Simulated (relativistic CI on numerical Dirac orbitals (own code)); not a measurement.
## U XLIV: q coefficients

Calculated at this level of theory: Dirac-Coulomb-Breit CI, separate exchange-only KLI orbitals for each configuration, derivatives by finite differences, unscaled Slater integrals, QED left out (own radial code, finite nucleus).

Configurations in the expansion (outside the closed core [Ar] 3d10 4p6 4d10): 4s2.4f3, 4s2.4f2.5s, 4s2.4f2.5p, 4s2.4f.5s2, 4s.4f4, 4s2.4f.5s.5p, 4s2.4f2.5d, 4s2.4f.5p2. Levels of other configurations are missing.

With x = (α/α₀)² − 1 an excitation energy changes as ω = ω₀ + qx; K = 2q/ω₀ is the relative enhancement. Terms are leading LS components, so labels can repeat.

Lowest level 4s2.4f3 4I°_9/2.

| Level | ω₀ (cm⁻¹) | q (cm⁻¹) | K |
| --- | --- | --- | --- |
| 4s2.4f3 2D°_3/2 | 63145 | 2435 | 0.0771 |
| 4s2.4f3 4G°_5/2 | 100101 | 9742 | 0.195 |
| 4s2.4f3 4I°_11/2 | 100687 | 106700 | 2.12 |
| 4s2.4f3 2G°_9/2 | 135198 | 102000 | 1.51 |
| 4s2.4f3 4I°_13/2 | 149912 | 118800 | 1.59 |
| 4s2.4f3 4F°_5/2 | 158113 | 107100 | 1.36 |
| 4s2.4f3 4S°_3/2 | 159545 | 108400 | 1.36 |
| 4s2.4f3 2G°_7/2 | 160572 | 106800 | 1.33 |
| 4s2.4f3 2K°_15/2 | 179978 | 116600 | 1.3 |
| 4s2.4f3 4G°_7/2 | 186867 | 114400 | 1.22 |
| 4s2.4f3 4D°_1/2 | 208259 | 108000 | 1.04 |
| 4s2.4f3 2H°_11/2 | 208310 | 112000 | 1.07 |
| 4s2.4f3 4D°_3/2 | 210152 | 106900 | 1.02 |
| 4s2.4f3 4D°_5/2 | 210562 | 102600 | 0.975 |
| 4s2.4f3 2H°_9/2 | 223552 | 134100 | 1.2 |
| 4s2.4f3 4I°_13/2 | 231953 | 198800 | 1.71 |
| 4s2.4f3 2H°_9/2 | 262143 | 206200 | 1.57 |
| 4s2.4f3 4I°_15/2 | 266463 | 211500 | 1.59 |
| 4s2.4f3 4F°_7/2 | 269156 | 212100 | 1.58 |
| 4s2.4f3 2H°_11/2 | 271427 | 205700 | 1.52 |
| 4s2.4f3 4S°_3/2 | 281040 | 210500 | 1.5 |
| 4s2.4f3 2D°_5/2 | 298294 | 214600 | 1.44 |
| 4s2.4f3 2H°_9/2 | 305919 | 203400 | 1.33 |

At this charge energies of transitions that change n are usually good to better than 1 %, and those within a shell (Δn = 0) to a few per cent.
